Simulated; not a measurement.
Computed with an electronic-structure code on PBE0-D4/def2-TZVP structures; ΔE is electronic, products minus reactants. CCSD(T)/CBS is the MP2 limit (def2-TZVPP, def2-QZVPP) plus CCSD(T) − MP2 in def2-TZVPP, frozen cores. This one scheme is used for every species. Functionals use def2-TZVPP. For Ga outer-core shells are correlated without core-valence functions, which leaves a few kJ/mol of doubt a bond. Scalar relativity is left out up to krypton. One conformer a species, not always the lowest.

Consider the ligand exchange at a Ga–C bond: `[CH3][Ga]([NH2])[OH]` + NH₃ → `[NH2][Ga]([NH2])[OH]` + CH₄.

(1) Is it downhill or uphill in electronic energy at CCSD(T)/CBS, and by how much? (Best estimate.)

(2) What do these levels give: LDA (SPW92), ωB97M-V, PBE, revPBE, BHLYP, LC-ωPBE, RPA@PBE/def2-TZVPP, HF/def2-SVP, SCS-MP2/def2-TZVPP, CCSD/def2-TZVPP, CCSD(T)/def2-TZVPP, SCS-MP2/def2-QZVPP? (Estimate.)

Largest T1 diagnostic among the species: 0.013.

Results:

(1) Computed: Downhill: ΔE = -0.40 eV.

(2) The program gave: LDA (SPW92) -0.35, ωB97M-V -0.38, PBE -0.34, revPBE -0.34, BHLYP -0.45, LC-ωPBE -0.41, RPA@PBE/def2-TZVPP -0.40, HF/def2-SVP -0.54, SCS-MP2/def2-TZVPP -0.45, CCSD/def2-TZVPP -0.42, CCSD(T)/def2-TZVPP -0.41, SCS-MP2/def2-QZVPP -0.44 eV.

At CCSD(T), def2-SVP lies −0.09 eV from the extrapolated value and def2-TZVPP −0.01 eV. Leaving LDA and LC-ωPBE aside and taking each functional with its dispersion term where it has one, the values, not all of them listed here, spread over 0.10 eV, from BHLYP-D4 to PBE-D4. From BLYP to BHLYP (50 % exact exchange), in def2-TZVPP and without D4, ΔE moves by −0.06 eV.

Wall-clock times of runs on species here (4 to 10 atoms): PBE0-D4/def2-TZVPP single point (4 runs), 0.25 to 1.9 s each on 2 to 4 threads; CCSD(T)/def2-SVP single point (4 runs), 0.2 to 4.1 s each on 2 to 4 threads; CCSD(T)/def2-QZVPP single point (2 runs), 4.8 to 10 s each on 2 threads; PBE0-D4/def2-TZVP vibrational analysis (4 runs), 1.7 to 90 s each on 2 to 4 threads. They ran on various AMD EPYC, Arm Neoverse and Intel Xeon processors (where recorded). Some hosts were shared, and the program was a development build.
